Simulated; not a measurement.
Values are calculated unless marked as measured or tabulated.
Sr, configuration [Ar] 3d10 4s2 4p4 5s2 4d2 (not the ground configuration). Level of theory: scalar-relativistic Kohn-Sham, revPBE, spin-unpolarised, spherical densities, finite nucleus; Fermi nuclear charge, rms radius 4.224 fm (a radial shooting solver on a logarithmic mesh with Libxc functionals).

Normalised radial functions P(r) = r R(r), r in bohr:

| r | 3s | 3d | 4d |
|---|---|---|---|
| 0.001785 | 0.1144 | 0.0000 | 0.0000 |
| 0.002419 | 0.1494 | 0.0000 | 0.0000 |
| 0.003253 | 0.1920 | 0.0000 | 0.0000 |
| 0.004409 | 0.2453 | 0.0001 | 0.0000 |
| 0.005975 | 0.3079 | 0.0002 | 0.0001 |
| 0.008097 | 0.3770 | 0.0006 | 0.0001 |
| 0.01097 | 0.4452 | 0.0013 | 0.0003 |
| 0.01475 | 0.4975 | 0.0030 | 0.0007 |
| 0.02 | 0.5138 | 0.0069 | 0.0016 |
| 0.0271 | 0.4597 | 0.0155 | 0.0036 |
| 0.03673 | 0.2988 | 0.0342 | 0.0079 |
| 0.04978 | 0.0100 | 0.0726 | 0.0167 |
| 0.06746 | -0.3779 | 0.1471 | 0.0338 |
| 0.0907 | -0.7376 | 0.2758 | 0.0632 |
| 0.1229 | -0.8774 | 0.4873 | 0.1109 |
| 0.1666 | -0.5649 | 0.7805 | 0.1753 |
| 0.2258 | 0.2190 | 1.1083 | 0.2415 |
| 0.306 | 1.1250 | 1.3619 | 0.2767 |
| 0.4114 | 1.5948 | 1.4107 | 0.2398 |
| 0.5575 | 1.3923 | 1.2001 | 0.1011 |
| 0.7556 | 0.7890 | 0.8089 | -0.1270 |
| 1.024 | 0.2804 | 0.4132 | -0.3855 |
| 1.388 | 0.0571 | 0.1497 | -0.5850 |
| 1.866 | 0.0061 | 0.0360 | -0.6456 |
| 2.529 | 0.0002 | 0.0047 | -0.5703 |
| 3.427 | 0.0000 | 0.0003 | -0.4209 |
| 4.645 | 0.0000 | 0.0000 | -0.2511 |
| 6.295 | 0.0000 | 0.0000 | -0.1137 |
| 8.464 | 0.0000 | 0.0000 | -0.0396 |
| 11.47 | 0.0000 | 0.0000 | -0.0087 |
| 15.55 | 0.0000 | 0.0000 | -0.0011 |

3s: eigenvalue -341.89 eV, 2 radial nodes at r = 0.0502, 0.210 bohr, <r> = 0.492 bohr, 90 % of the charge inside 0.729 bohr. 3d: eigenvalue -135.92 eV, 0 radial nodes, <r> = 0.497 bohr, 90 % of the charge inside 0.805 bohr. 4d: eigenvalue -3.357 eV, 1 radial node at r = 0.645 bohr, <r> = 2.56 bohr, 90 % of the charge inside 4.20 bohr.

Cost: the calculation behind this took 0.13 s (wall time) on one thread (processor not recorded).
